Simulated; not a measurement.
Be IV, 1 electrons, occupied as 2p1 (not the ground configuration). Calculated with a radial shooting solver on a logarithmic mesh with Libxc functionals: scalar-relativistic Kohn-Sham, r2SCAN, spin-unpolarised, spherical densities, finite nucleus; meta-GGA in the generalised Kohn-Sham scheme; Fermi nuclear charge, rms radius 2.519 fm; without spin polarisation the odd electron is poorly described.

Unscreened Slater integrals over Kohn-Sham orbitals (hartree). Empty in this configuration: 1s.

F0(2p,2p): 0.70228
F2(2p,2p): 0.33900
F0(2p,1s): 0.94163
G1(2p,1s): 0.19181
F0(1s,1s): 2.4813

Derived for the open shells (J is the average intra-shell exchange parameter used in DFT+U). 2p: J = F2/5 = 0.06780 hartree.

Cost: the calculation behind this needed 0.03 s of wall time on one thread (processor not recorded).
